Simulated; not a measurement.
All-electron atom: Mc in [Rn] 5f14 6d10 7s2 7p3 (a chosen configuration; the ground configuration is not known). Calculated with a radial shooting solver on a logarithmic mesh with Libxc functionals: scalar-relativistic Kohn-Sham, MS2 meta-GGA, spin-polarised, spherical densities, finite nucleus; open shells are filled with parallel spins first (spin-orbit coupling, left out, can overturn this in heavy ions); meta-GGA in the generalised Kohn-Sham scheme; Fermi nuclear charge, rms radius 6.1 fm (estimated from 0.836 A^(1/3) + 0.57 fm).

Normalised radial functions P(r) = r R(r), r in bohr:

```
   r/bohr * 7p down (the largest magnitude, 0.607, reaches the edge; | marks zero)
 0.001858                             *
 0.002559                             *
 0.003524                             |*
 0.004853                             |*
 0.006683                             |*
 0.009203                             | *
  0.01267                             |  *
  0.01745                             |  *
  0.02423                             |  *
  0.03337                             | *
  0.04595                             *
  0.06328                          *  |
  0.08714                         *   |
     0.12                             *
   0.1653                             |    *
   0.2276                             |   *
   0.3159                         *   |
   0.4351                     *       |
   0.5992                             | *
   0.8251                             |            *
    1.136                             |     *
    1.565                 *           |
    2.155   *                         |
    2.968  *                          |
     4.12          *                  |
    5.673                   *         |
    7.813                          *  |
    10.76                            *|
```

7p down (empty): eigenvalue -2.919 eV, 5 radial nodes at r = 0.0436, 0.123, 0.273, 0.569, 1.29 bohr, <r> = 3.24 bohr, 90 % of the charge inside 4.89 bohr.

Time and hardware: the calculation behind this needed 0.24 s (wall time) on one thread (processor not recorded).
